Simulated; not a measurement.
**Question.** Name a neutral molecule of C, O, Si and H with HOMO energy (B3LYP/def2-TZVPP) between -7.40 and -7.10 eV and HOMO energy (PBE/def2-TZVPP) between -6.10 and -5.80 eV (PBE0-D4/def2-TZVP geometry).

**Answer.** `OC1([SiH3])CC1` (-7.15 eV, -5.97 eV); `OC#C[SiH3]` (-7.11 eV, -6.09 eV); `CC1O[SiH2]1` (-7.11 eV, -6.10 eV); `C[SiH]1CO1` (-7.15 eV, -6.09 eV); `C#CC(=O)[SiH3]` (-7.26 eV, -5.95 eV); `OC[SiH2]O` (-7.25 eV, -5.93 eV). Other molecules can fit too; these were computed, each in one conformer that needn't be the lowest.

B3LYP here is the variant with VWN-RPA as its local correlation; programs differ in this.

Wall-clock times of runs on species here: PBE0-D4/def2-TZVP vibrational analysis (5 runs), 81 s to 3 min each. They ran on 2 to 4 threads of various Arm Neoverse and Intel Xeon processors (where recorded). Some shared hosts; development build.
